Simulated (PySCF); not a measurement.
A side-by-side comparison of computed properties.

First species: CH14GeNPSi3.
Geometry (PBE0-D3(BJ)/def2-SVP, Å), atoms numbered from 1 in this order:
```
atom  x, y, z in Å
Si1    2.380    0.681   -0.145
C2     2.352   -1.132    0.372
Ge3    0.652   -1.988   -0.064
N4    -0.729   -0.775    0.260
Si5   -1.142   -0.405    1.921
Si6   -1.600    0.003   -1.042
P7    -1.341    2.257   -0.920
H8     1.829    0.822   -1.529
H9     1.562    1.506    0.790
H10    3.783    1.203   -0.141
H11    2.539   -1.217    1.454
H12    3.158   -1.681   -0.143
H13    0.403   -3.237    0.805
H14    0.588   -2.333   -1.563
H15   -0.454   -1.395    2.805
H16   -2.622   -0.489    2.127
H17   -0.705    0.969    2.323
H18   -1.034   -0.445   -2.349
H19   -3.052   -0.360   -0.992
H20   -2.218    2.382    0.203
H21   -2.393    2.486   -1.863
```

Second species: C3H10SSi.
Bonds: C1–C2, C2–C3, C2–S4, S4–Si5. Hydrogens: H6, H7, H8 on C1; H9 on C2; H10, H11, H12 on C3; H13, H14, H15 on Si5.

Levels: CAM-B3LYP/def2-SVPD for dipole moment, HOMO energy, LUMO energy, HOMO–LUMO gap, static isotropic polarisability and electronic spatial extent ⟨r²⟩ about the centre of nuclear charge; TDDFT CAM-B3LYP/def2-SVPD for lowest singlet excitation; PBE0-D3(BJ)/def2-SVP for rotational constant A and rotational constant C. Geometries: PBE0-D3(BJ)/def2-SVP. Each structure is a single optimised conformer of the isolated species, non-relativistic unless stated. Electronic properties by PySCF.

Dipoles, sizes and rotational constants follow the conformer. The torsions of the flexible species, by atom-mapped SMILES:
- `[SiH3:1][CH2:2][GeH2:3][N:4]([SiH3:5])[SiH2:6][PH2:7]`: Si1–C2–Ge3–N4 -39°, C2–Ge3–N4–Si5 -72°, Ge3–N4–Si6–P7 -119°, H–P7–Si6–N4 -74°, H–P7–Si6–N4 -167°
- `[CH3:1][CH:2]([CH3:3])[S:4][SiH3:5]`: C1–C2–S4–Si5 164°

Values for the first species:

- Dipole moment: 1.43 D
- HOMO energy: -8.31 eV
- LUMO energy: 0.72 eV
- HOMO–LUMO gap: 9.03 eV
- Lowest singlet excitation: 5.89 eV
- Static isotropic polarisability: 154.4 au
- Electronic spatial extent ⟨r²⟩ about the centre of nuclear charge: 2502 bohr²
- Rotational constant A: 0.977 GHz
- Rotational constant C: 0.498 GHz

**Question.** Estimate the same properties for the second species, and the change in each.

**Answer.** 
| property | first | second | second less first |
| --- | --- | --- | --- |
| dipole moment | 1.43 D | 1.68 D | +0.25 D |
| HOMO energy | -8.31 eV | -8.20 eV | +0.11 eV |
| LUMO energy | 0.72 eV | 0.99 eV | +0.27 eV |
| HOMO–LUMO gap | 9.03 eV | 9.19 eV | +0.16 eV |
| lowest singlet excitation | 5.89 eV | 5.66 eV | -0.23 eV |
| static isotropic polarisability | 154.4 au | 87.9 au | -66.5 au |
| electronic spatial extent ⟨r²⟩ about the centre of nuclear charge | 2502 bohr² | 878 bohr² | -1624 bohr² |
| rotational constant A | 0.977 GHz | 5.343 GHz | +4.366 GHz |
| rotational constant C | 0.498 GHz | 1.506 GHz | +1.008 GHz |

On the first: A dipole of 1.43 D is allowed in C1, and pure rotational transitions are dipole-allowed. The principal polarisabilities are 140.1, 156.5 and 166.7 au; their mean is the isotropic value. The calculation is non-relativistic and has no spin–orbit coupling, an omission that weighs most on germanium.

On the second: S1 lies 3.53 eV below the HOMO–LUMO gap; its leading configuration is HOMO→LUMO, weight 0.56.

Wall times with 15 to 21 atoms in the input: TDDFT CAM-B3LYP/def2-SVPD (2 runs), 73 s to 7 min each; PBE0-D3(BJ)/def2-SVP geometry optimisation (2 runs), 70 s to 7.8 min each. They ran on one thread (processor not recorded). The times give a sense of scale, and aren't a controlled comparison.
